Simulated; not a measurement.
Input:
A basis named .json is the Basis Set Exchange file of that set.

Input:
```yaml
crystal:
  periodic: [false, false, false]
  atoms:
    - {symbol: Zn, position_ang: [-0.00000000, -0.00000000, -0.74981373]}
    - {symbol: Cl, position_ang: [0.00000000, 0.00000000, 1.32320071]}
basis:
  gaussian:
    orbitals: def2-TZVPPD.json
    fitting: {mean_field: def2-universal-jkfit, correlation: def2-TZVPPD-RIFIT.json}
total_charge: 1
magnetization: {spin_polarized: false}
correlation: {method: mp2, electrons: outside_noble_gas}
```

### Question
Predict the final energy.

### Answer
-2237.70326 Eh (RI-MP2/def2-TZVPPD). The basis has 118 functions.
